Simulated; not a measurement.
Results of a calculation; reference values are marked as such.
Species: the radon ion Rn15+. Configuration: [Xe] 4f14 5d3. Level of theory: scalar-relativistic Kohn-Sham, exchange-only LDA, spin-polarised, spherical densities, finite nucleus; open shells are filled with parallel spins first (spin-orbit coupling, left out, can overturn this in heavy ions); Fermi nuclear charge, rms radius 5.6915 fm (a radial shooting solver on a logarithmic mesh with Libxc functionals).

Normalised radial functions P(r) = r R(r), r in bohr:

| r | 5s down | 5p down |
|---|---|---|
| 0.001967 | 0.1835 | 0.0122 |
| 0.002582 | 0.2119 | 0.0189 |
| 0.003389 | 0.2388 | 0.0291 |
| 0.004449 | 0.2600 | 0.0445 |
| 0.005793 | 0.2692 | 0.0665 |
| 0.007604 | 0.2583 | 0.0991 |
| 0.009981 | 0.2161 | 0.1443 |
| 0.0131 | 0.1328 | 0.2032 |
| 0.0172 | 0.0040 | 0.2729 |
| 0.02239 | -0.1543 | 0.3398 |
| 0.02939 | -0.3159 | 0.3837 |
| 0.03858 | -0.4077 | 0.3630 |
| 0.05063 | -0.3443 | 0.2332 |
| 0.06646 | -0.0783 | -0.0218 |
| 0.08654 | 0.3007 | -0.3281 |
| 0.1136 | 0.5714 | -0.5316 |
| 0.1491 | 0.4198 | -0.4039 |
| 0.1957 | -0.1874 | 0.1021 |
| 0.2569 | -0.7698 | 0.6576 |
| 0.3372 | -0.6544 | 0.7087 |
| 0.4391 | 0.2128 | 0.0634 |
| 0.5763 | 1.1668 | -0.8705 |
| 0.7564 | 1.3983 | -1.3382 |
| 0.9929 | 0.9173 | -1.0764 |
| 1.303 | 0.3462 | -0.5098 |
| 1.697 | 0.0736 | -0.1411 |
| 2.228 | 0.0069 | -0.0186 |
| 2.924 | 0.0002 | -0.0010 |

5s down: eigenvalue -470.77 eV, 4 radial nodes at r = 0.0173, 0.0704, 0.182, 0.416 bohr, <r> = 0.741 bohr, 90 % of the charge inside 1.04 bohr. 5p down: eigenvalue -391.13 eV, 3 radial nodes at r = 0.0652, 0.187, 0.447 bohr, <r> = 0.818 bohr, 90 % of the charge inside 1.16 bohr.

Cost: the calculation behind this took 0.24 s of wall time on one thread (processor not recorded).
